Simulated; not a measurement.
Task: The mean radii <r> (bohr) of the occupied orbitals of an atom or ion are listed with their occupations. All-electron calculation, Dirac Kohn-Sham, PBE, spin-unpolarised, spherical densities, finite nucleus; Fermi nuclear charge, rms radius of each element as measured or else 0.836 A^(1/3) + 0.57 fm. Program: a radial shooting solver on a logarithmic mesh with Libxc functionals.

| orbital | occ. | <r> |
|---|---|---|
| 1s1/2 | 2 | 0.01434 |
| 2s1/2 | 2 | 0.05946 |
| 2p1/2 | 2 | 0.04833 |
| 2p3/2 | 4 | 0.05815 |
| 3s1/2 | 2 | 0.1547 |
| 3p1/2 | 2 | 0.1455 |
| 3p3/2 | 4 | 0.1632 |
| 3d3/2 | 4 | 0.1410 |
| 3d5/2 | 6 | 0.1463 |
| 4s1/2 | 2 | 0.3376 |
| 4p1/2 | 2 | 0.3365 |
| 4p3/2 | 4 | 0.3724 |
| 4d3/2 | 4 | 0.3710 |
| 4d5/2 | 6 | 0.3819 |
| 4f5/2 | 6 | 0.3761 |
| 4f7/2 | 8 | 0.3817 |
| 5s1/2 | 2 | 0.7152 |
| 5p1/2 | 2 | 0.7480 |
| 5p3/2 | 4 | 0.8280 |
| 5d3/2 | 4 | 0.9449 |
| 5d5/2 | 6 | 0.9745 |
| 6s1/2 | 2 | 1.605 |
| 6p1/2 | 2 | 1.810 |
| 6p3/2 | 4 | 2.051 |
| 7s1/2 | 2 | 4.360 |
| 6d3/2 | 1 | 3.466 |

Name the element and its charge. Open shells, if any, fill j = l - 1/2 first.

Result: Z = 89, actinium, charge 0: Ac in [Rn] 6d1 7s2. The 1s radius gives Z: for a bare nucleus <r> = (2 gamma + 1)/(2Z) with gamma = sqrt(1 - (Z/c)^2), 0.01416 bohr for Z = 89, and screening makes it slightly larger (0.01434 here). The occupations add up to 89, and the charge is Z minus that.

Timing: the calculation behind this took 0.26 s on one thread (processor not recorded).
